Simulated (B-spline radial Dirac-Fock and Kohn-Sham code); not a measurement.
ΔSCF core binding energies without Breit or QED terms, calculated with a B-spline atomic structure program.

A sound run for atomic meitnerium in the configuration [Rn] 5f14 6d7 7s2 (predicted ground configuration): The ground state converged in 10 iterations, with total energy -43925.67539 Ha, virial ratio 1.72252 and highest orbital energy -9.55 eV. ΔSCF binding energies: K (1s) 178677.9 eV, L3 (2p3/2) 25644.6 eV, M5 (3d5/2) 5744.8 eV.

A second run, with one unsound setting: The ground state converged in 10 iterations, with total energy -43925.55381 Ha, virial ratio 1.72251 and highest orbital energy -7.56 eV. ΔSCF binding energies: K (1s) 178676.0 eV, L3 (2p3/2) 25642.8 eV, M5 (3d5/2) 5743.0 eV.

```
iter   energy (Ha)        error
   1   -43918.70973421  7.83e+00
   2   -43924.16755893  4.99e-01
   3   -43925.52623065  1.57e-01
   4   -43925.54998779  6.79e-02
   5   -43925.55354623  1.11e-02
   6   -43925.55379780  1.38e-03
   7   -43925.55380588  9.11e-05
   8   -43925.55380601  2.15e-05
   9   -43925.55380601  1.14e-05
  10   -43925.55380601  9.76e-07
```

Question: Which fault fits the second run best?
A. tolerance below the noise
B. box too small
C. too few iterations
D. overfilled shell

Answer: B. The input had rmax = 5.0: rmax squeezes the outer orbitals.
